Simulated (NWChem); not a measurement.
|  | SMILES | formula | geometry optimised at |
|---|---|---|---|
| A | [Be]([O][SiH3])[Br] | BeSiH3OBr | PBE-D3(BJ)/def2-SVP |
| B | [CH3][AlH][S]C | C2H7AlS | B3LYP/6-31G* (spherical d) |
| C | [S]=[Ti]([OH])[OH] | TiH2SO2 | PBE-D3(BJ)/def2-SVP |
| D | C[N+]#[C-]->[Au][F] | C2H3AuFN | PBE0/def2-SVP |

Task: Rank by dipole moment, lowest first, as NWChem gives it at B3LYP/def2-SVP; def2 core potentials past Kr. Flexible species stand in one conformer each, which need not be the lowest.

Result: B (0.86 D), A (1.25 D), C (2.14 D), D (9.07 D)
